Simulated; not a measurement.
Values are calculated unless marked as measured or tabulated.
Species: Og. Configuration: [Rn] 5f14 6d10 7s1 7p6 6f1 (a chosen configuration; the ground configuration is not known). Level of theory: scalar-relativistic Kohn-Sham, r2SCAN, spin-unpolarised, spherical densities, finite nucleus; meta-GGA in the generalised Kohn-Sham scheme; Fermi nuclear charge, rms radius 6.14 fm (estimated from 0.836 A^(1/3) + 0.57 fm) (a radial shooting solver on a logarithmic mesh with Libxc functionals).

Radial electron density D(r) = 4 pi r^2 rho(r):

r (bohr)  D(r) (e/bohr)
0.001307          117.8
0.001583          134.7
0.001903          150.8
0.002306          166.7
0.002772          179.9
0.003359          189.9
0.004037          194.8
0.004853          194.1
0.00588           187.4
0.007068          176.8
0.008564          164.9
0.01029           157.7
0.01237           159.8
0.01499           175.6
0.01802           202.1
0.02184           232.6
0.02625           251.0
0.03155           248.3
0.03823           225.1
0.04595           202.3
0.05568           202.6
0.06692           228.8
0.08109           252.7
0.09747           239.2
0.1172            198.2
0.142             175.0
0.1706            190.5
0.2068            198.5
0.2485            159.5
0.2987            105.7
0.362             84.61
0.4351            88.88
0.5272            80.70
0.6337            59.07
0.7678            40.82
0.9229            30.88
1.109             22.73
1.344             14.77
1.616             9.397
1.958             6.271
2.353             4.338
2.829             2.664
3.427             1.259
4.12             0.4528
4.992            0.1074
6               0.02116
7.212           0.01038
8.739           0.01742
10.5            0.03085
12.73           0.05085
15.3            0.06537
18.54           0.06759
22.28           0.05056
26.78           0.02156
32.45          0.004300
39.01         0.0004732

D(r) has 6 maxima, at r = 0.00434, 0.0282, 0.0837, 0.195, 0.446, 17.4 bohr, and minima at 0.0110, 0.0506, 0.142, 0.365, 7.04 bohr, inside which lie 1.76, 10.38, 30.17, 62.68, 117.01 electrons.

Cost: the calculation behind this took 0.46 s of wall time on one thread (processor not recorded).
